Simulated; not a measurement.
Basis-set series for `C[B]([GeH3])[AlH][F]`. Total charge 0; spin multiplicity 1. All single points use the PBE0-D4/def2-TZVP geometry. It is one conformer, not always the lowest.

```
functional       basis  functions  energy (Eh)  HOMO (eV)  LUMO (eV)
   PBE0-D4  def2-TZVPP        281  -2485.99841      -7.03      -2.40
   PBE0-D4  def2-QZVPP        540  -2486.06077      -7.04      -2.41
   ωB97M-V  def2-TZVPP        281  -2486.34517      -9.07      -0.43
   ωB97M-V  def2-QZVPP        540  -2486.40584      -9.08      -0.47
```

(1) Give the rows for def2-SVP. (Best estimate.)

Results:

(1) The program gave:
| functional | basis | functions | energy (Eh) | HOMO (eV) | LUMO (eV) |
| --- | --- | --- | --- | --- | --- |
| PBE0-D4 | def2-SVP | 127 | -2485.45473 | -7.01 | -2.35 |
| ωB97M-V | def2-SVP | 127 | -2485.79487 | -9.02 | -0.32 |

Scalar relativity is left out up to krypton.

Wall times of runs on this molecule (12 atoms): PBE0-D4/def2-SVP single point, 1.9 s; PBE0-D4/def2-TZVP vibrational analysis, 4.2 min. They ran on 4 threads of Arm Neoverse V1. The hosts were shared, so the times are rough. The program was a development build.
